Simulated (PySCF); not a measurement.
Series B-XY, Y = fluoro, computed as singlets and as triplets. Isolated molecules, 0 K electronic values unless said otherwise. One relaxed conformer stands for each flexible species; it need not be the lowest. Strings in code marks are SMILES. Quantity: adiabatic spin-state energy. Level 1: PBE-D3(BJ)/def2-TZVPD // B3LYP-D3(BJ)/def2-SVPD (PySCF). Level 2: B3LYP-D3(BJ)/def2-TZVPD // B3LYP-D3(BJ)/def2-SVPD (PySCF). B3LYP has the VWN-RPA correlation part, as in Gaussian.

| case | level 1 (kcal/mol) | level 2 (kcal/mol) |
|---|---|---|
| `C=C[B-]F` (excited triplet; C–C–B–F torsion 0°): multiplicity 3 minus multiplicity 1 | 0.2 | 2.5 |
| `B[B-]F` (excited triplet; H–B–B–F torsion 0°): multiplicity 3 minus multiplicity 1 | 11.4 | 12.2 |
| `F[B-]S` (excited triplet; F–B–S–H torsion 90°): multiplicity 3 minus multiplicity 1 | 24.4 | 28.8 |
| `F[B-]Cl` (excited triplet): multiplicity 3 minus multiplicity 1 | 36.4 | withheld |
| `O[B-]F` (excited triplet; H–O–B–F torsion 89°): multiplicity 3 minus multiplicity 1 | 45.3 | 49.5 |

**Question.** Fit level 2 = a + b·x to the 4 complete rows by least squares, with x = level 1 in kcal/mol. Give a, b and the rms residual, and predict the withheld value.

**Answer.** Means of the 4 rows: x̄ = 20.325, ȳ = 23.25 kcal/mol. Σ(x − x̄)² = 1125 and Σ(x − x̄)(y − ȳ) = 1194.4, so b = 1.062 and a = ȳ − b·x̄ = 1.66 kcal/mol. The rms residual is 1.05 kcal/mol. At x = 36.4 the line gives 40.3 kcal/mol. The run for `F[B-]Cl` (excited triplet): multiplicity 3 minus multiplicity 1 gave 40.4 kcal/mol, so the line is off by 0.1 kcal/mol, within twice the rms residual.

Codes: PySCF.
